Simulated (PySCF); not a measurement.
Spectroscopy problems

Computed data (PySCF): shieldings: GIAO PBE0/pcSseg-1, geometry from GFN2-xTB. Averaged over atoms made equivalent by symmetry, fast rotation or ring inversion, no solvent model, relativity neglected, a single conformation.

Scale: 1H and 13C against TMS (reference shieldings calculated alike). Splittings of carbon signals by F and P are missing where no couplings were computed. Where no couplings were computed, multiplicities follow the n + 1 count of equivalent neighbours, and m marks all less simple cases (inequivalent or close neighbours, rings, F or P nearby). Shifts are as computed. Against solution values, carbons near 30 ppm lie about +3 ppm off and those near 130 ppm about +5 ppm; carbons on Cl a further +6 ppm. Of 1309 compounds with measured shifts, 239 miss one by over three times the rms of a fit or turn the order of signals round; such compounds aren't used in these exercises. Carbons bonded to Cl come out too deshielded.

Question: C$_{7}$H$_{8}$ClFSi. 1H NMR (600 MHz, computed): δ 7.14 (m, 1H), 6.66 (m, 1H), 5.53 (m, 1H), 4.64 (m, 2H), 2.09 (d, 3H). 13C{1H} NMR (computed): δ 182.4 (C), 160.6 (C), 146.4 (CH), 137.1 (C), 127.4 (CH), 114.3 (CH), 24.7 (CH3). Give a structure.

Answer: `C/C=C/C1=C(F)[SiH2]C=C1Cl`. The formula gives 4 degrees of unsaturation (1 ring in the answer). 7 carbon signals for 7 carbons: no two carbons are equivalent. Carbon types of the structure: 3 × C, 3 × CH, 1 × CH3, leaving 2 H on heteroatoms. δC 182.4, 160.6, 137.1: fully substituted alkene carbon. δC 146.4, 127.4, 114.3: alkene CH; an sp2 carbon of a C=C bond. δC 24.7: allylic methyl carbon; aliphatic region, no heteroatom directly attached. δH 2.09: hydrogen on an allylic methyl carbon; allylic position.

This is the structure that produced the data.

Question: C$_{4}$H$_{7}$FO$_{2}$Si. 1H NMR (300 MHz, computed): δ 10.04 (m, 2H), 4.23 (t, 3H), 1.41 (m, 2H). 13C{1H} NMR (computed): δ 204.9, 111.4, 21.9. Identify the compound.

Answer: `O=CC(F)(C=O)C[SiH3]`. Rings plus π bonds: 2 (no ring in the answer). 3 carbon signals for 4 carbons: some carbons are equivalent by symmetry or fast rotation. Carbon types of the structure: 1 × C, 2 × CH, 1 × CH2, leaving 3 H on heteroatoms. δC 204.9: aldehyde carbonyl carbon; low-lying n→π* states of the double bond to the heteroatom give a large paramagnetic term (-267 ppm). δC 111.4: fully substituted sp3 carbon bonded to F, α to a carbonyl; pulled downfield by the heteroatom. δC 21.9: sp3 CH2 bonded to Si. δH 10.04: hydrogen on an aldehyde carbonyl carbon; the formyl region, downfield of aromatic protons.

The data come from this structure; uniqueness wasn't tested.

Of two timed runs behind this (PBE0/pcSseg-1 NMR shielding; inputs of 15 to 18 atoms), the shorter needed 50 s of wall time and the longer 2 min, on one thread of Arm Neoverse N1. The hosts were shared with other jobs.
